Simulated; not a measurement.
Reactions of `C#[C][Al]([OH])[OH]`.

Computed with an electronic-structure code on PBE0-D4/def2-TZVP structures; ΔE is electronic, products minus reactants. CCSD(T)/CBS adds triple-zeta CCSD(T) − MP2 to the extrapolated MP2 energy (def2 sets, frozen cores). This one scheme is used for every species. DFT in def2-TZVPP. def2 core potentials past Kr. For Sb, Se outer-core shells are correlated without core-valence functions, which leaves a few kJ/mol of doubt a bond. Scalar relativity is left out up to krypton. Each species was taken in one conformer, which may not be the lowest.

```json
{"reaction": "`C#[C][Al]([OH])[OH]` + HCl → `[OH][Al]([OH])[Cl]` + acetylene", "ωB97X-V (kJ/mol)": "-98", "r2SCAN-D4 (kJ/mol)": "-98", "CCSD(T)/CBS(def2) (kJ/mol)": "-96"}
{"reaction": "`C#[C][Al]([OH])[OH]` + `OCF` → `C#COCF` + `[OH][AlH][OH]`", "ωB97X-V (kJ/mol)": "161", "r2SCAN-D4 (kJ/mol)": "165", "CCSD(T)/CBS(def2) (kJ/mol)": "177"}
{"reaction": "`C#[C][Al]([OH])[OH]` + H₂Se → `[OH][Al]([OH])[SeH]` + acetylene", "ωB97X-V (kJ/mol)": "-48", "r2SCAN-D4 (kJ/mol)": "-50", "CCSD(T)/CBS(def2) (kJ/mol)": "-52"}
{"reaction": "`C#[C][Al]([OH])[OH]` + `[OH][SbH2]` → `C#C[O][SbH2]` + `[OH][AlH][OH]`", "ωB97X-V (kJ/mol)": "123", "r2SCAN-D4 (kJ/mol)": "126", "CCSD(T)/CBS(def2) (kJ/mol)": "141"}
```

Largest T1 diagnostic: 0.015, for `C#C[O][SbH2]`.

Wall times of runs on species here (2 to 8 atoms): PBE0-D4/def2-TZVPP single point (11 runs), 0.2 to 3.2 s each; PBE0-D4/def2-TZVP vibrational analysis (11 runs), 1.5 s to 2.2 min each. They ran on 2 to 4 threads of various AMD EPYC, Arm Neoverse and Intel Xeon processors (where recorded). Some hosts were shared with other jobs. The program was a development build.
